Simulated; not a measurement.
Values are calculated unless marked as measured or tabulated.
Correlation energies from several functionals, in hartree. Species: Mc [Rn] 5f14 6d10 7s2 7p3; Al3+ [Ne]. Level of theory: non-relativistic Kohn-Sham, LDA (Slater exchange, Perdew-Wang correlation), spin-polarised, spherical densities, point nucleus (a radial shooting solver on a logarithmic mesh with Libxc functionals). Every spin shell is full or empty, so the densities are truly spherical. Functionals are evaluated on that one density, not self-consistently.

functional	Mc	Al3+
PW92	-12.518	-0.84839
VWN5	-12.566	-0.85277
Chachiyo	-12.395	-0.83330
PBE	-7.6173	-0.38221
PBEsol	-8.4605	-0.45060
P86	-8.5151	-0.43084
PW91	-8.1357	-0.42311
OP (B88)	-6.3068	-0.42407
revTPSS	-7.6621	-0.39476
r2SCAN	-7.6740	-0.37548
B95	-9.5411	-0.45280

Cost: of two timed runs behind this, the shorter took 0.11 s of wall time and the longer 0.39 s, on one thread (processor not recorded).
